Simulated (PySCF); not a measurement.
Two species compared at the same levels of theory.

First species: C6H9N.
InChI=1S/C6H9N/c1-3-5-6-7-4-2/h3-4,6H,1-2,5H2/b7-6+

Second species: C₆H₉OP.
SMILES: `C#C[P@@H](=O)C1CCC1`

Levels: CAM-B3LYP/def2-SVPD for dipole moment, HOMO energy, LUMO energy, HOMO–LUMO gap, static isotropic polarisability and electronic spatial extent ⟨r²⟩ about the centre of nuclear charge; TDDFT CAM-B3LYP/def2-SVPD for lowest singlet excitation; TDA CAM-B3LYP/def2-SVPD for lowest triplet excitation (Tamm–Dancoff); GFN2-xTB for rotational constant A and rotational constant C. Geometries: GFN2-xTB. All species are isolated and taken at one optimised geometry, non-relativistic unless stated; the electronic structure was computed with PySCF and density fitting.

The conformers computed, where there is a choice (atom-mapped SMILES and torsion angles):
- `[CH2:1]=[CH:2][CH2:3]/[CH:4]=[N:5]/[CH:6]=[CH2:7]`: C1–C2–C3–C4 -113°, C2–C3–C4–N5 -110°, C4–N5–C6–C7 -179°
- `[CH:1]#[C:2][P@@H:3](=[O:4])[CH:5]1[CH2:6][CH2:7][CH2:8]1`: C2–P3–C5–C6 62°

| property | column X | column Y |
| --- | --- | --- |
| dipole moment | 4.61 D | 1.44 D |
| HOMO energy | -9.19 eV | -8.33 eV |
| LUMO energy | 0.61 eV | -0.03 eV |
| HOMO–LUMO gap | 9.80 eV | 8.30 eV |
| lowest singlet excitation | 6.10 eV | 4.63 eV |
| lowest triplet excitation (Tamm–Dancoff) | 5.05 eV | 3.41 eV |
| static isotropic polarisability | 89.6 au | 89.3 au |
| electronic spatial extent ⟨r²⟩ about the centre of nuclear charge | 1216 bohr² | 1211 bohr² |
| rotational constant A | 2.908 GHz | 11.908 GHz |
| rotational constant C | 0.979 GHz | 0.974 GHz |

(1) Which column belongs to which species?

(2) How does each property change from the first species to the second?

Answers

(1) Column X is the second species and column Y the first. The first has 16 atoms and 52 electrons, the second 17 and 68.

(2) dipole moment +3.17 D; HOMO energy -0.86 eV; LUMO energy +0.64 eV; HOMO–LUMO gap +1.50 eV; lowest singlet excitation +1.47 eV; lowest triplet excitation (Tamm–Dancoff) +1.64 eV; static isotropic polarisability +0.3 au; electronic spatial extent ⟨r²⟩ about the centre of nuclear charge +5 bohr²; rotational constant A -9.000 GHz; rotational constant C +0.005 GHz.

On the first: No computed singlet falls in the visible range (750 to 380 nm, 1.65 to 3.26 eV); S1 lies 1.37 eV above its blue end. In wavenumbers S1 is 37300 cm⁻¹ (1 eV = 8065.54 cm⁻¹).

On the second: The vertical singlet–triplet gap S1 − T1 is 1.05 eV (TDDFT singlet less Tamm–Dancoff triplet).

Of two timed runs behind this (TDDFT CAM-B3LYP/def2-SVPD; inputs of 16 to 17 atoms), the shorter needed 46 s of wall time and the longer 58 s, on one thread of Arm Neoverse V2 (where recorded). Some hosts were shared with other jobs, which can slow a run.
